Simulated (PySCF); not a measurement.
All of these have the formula C4H8FNSi2. Method: TDDFT wB97X-D/def2-SVPD, vertical, gas phase, core orbitals frozen in the response (PySCF). Geometries: GFN2-xTB; one conformer of each isolated species. Triplets are in the Tamm–Dancoff approximation.

Question: Rank by computed HOMO–LUMO gap, lowest first.
A. `C1CC[Si@H](F)[Si@@H]1C#N`
B. `C[C@@H]1[SiH2][C@H](F)[Si@@H]1C#N`
C. `C#C[Si@@H]1C[C@@H](F)[SiH2]N1`
D. `N#C[C@@H]1C[SiH2][SiH2][C@H]1F`

Answer: A (10.29 eV), B (10.49 eV), C (10.71 eV), D (11.20 eV).

| SMILES | gap (eV) | f (S1) | S1 (eV) | HOMO (eV) | α (au) | first f ≥ 0.01 (nm) | S1 mainly |
| --- | --- | --- | --- | --- | --- | --- | --- |
| N#C[Si@@H]1CCC[Si@@H]1F | 10.29 | 0.021 | 5.65 | -9.98 | 98.4 | 219 | H→L (94%) |
| C[C@@H]1[SiH2][C@H](F)[Si@@H]1C#N | 10.49 | 0.026 | 6.01 | -9.98 | 99.2 | 206 | H→L (59%) |
| C#C[Si@@H]1C[C@@H](F)[SiH2]N1 | 10.71 | 0.001 | 6.09 | -9.48 | 98.9 | 199 | H-2→L (22%) |
| N#C[C@@H]1C[SiH2][SiH2][C@H]1F | 11.20 | 0.012 | 6.56 | -10.08 | 100.4 | 189 | H→L (82%) |

H and L stand for HOMO and LUMO.

- `N#C[Si@@H]1CCC[Si@@H]1F`: Löwdin shares by element: HOMO silicon 42%, carbon 25% or more (atoms not listed hold the other 33%); LUMO silicon 53%, carbon 8% or more, hydrogen 6% or more (atoms not listed hold the other 32%).
- `C[C@@H]1[SiH2][C@H](F)[Si@@H]1C#N`: Löwdin shares by element: HOMO carbon 30% or more, silicon 27%, fluorine 22% (atoms not listed hold the other 21%); LUMO silicon 31%, carbon 15% or more, nitrogen 13% (atoms not listed hold the other 41%).
- `C#C[Si@@H]1C[C@@H](F)[SiH2]N1`: Löwdin shares by element: HOMO nitrogen 53%, silicon 18%, hydrogen 7% or more (atoms not listed hold the other 23%); LUMO carbon 35% or more, silicon 29% (atoms not listed hold the other 36%).
- `N#C[C@@H]1C[SiH2][SiH2][C@H]1F`: Löwdin shares by element: HOMO silicon 49%, carbon 24% or more (atoms not listed hold the other 26%); LUMO silicon 42%, nitrogen 9%, carbon 8% or more (atoms not listed hold the other 41%).

Timing: 4 timed runs behind this (TDDFT wB97X-D/def2-SVPD; inputs of 16 atoms) took 62 s to 2.1 min of wall time each, on one thread of various Arm Neoverse and Intel Xeon processors. The hosts were shared with other jobs, which can slow a run.
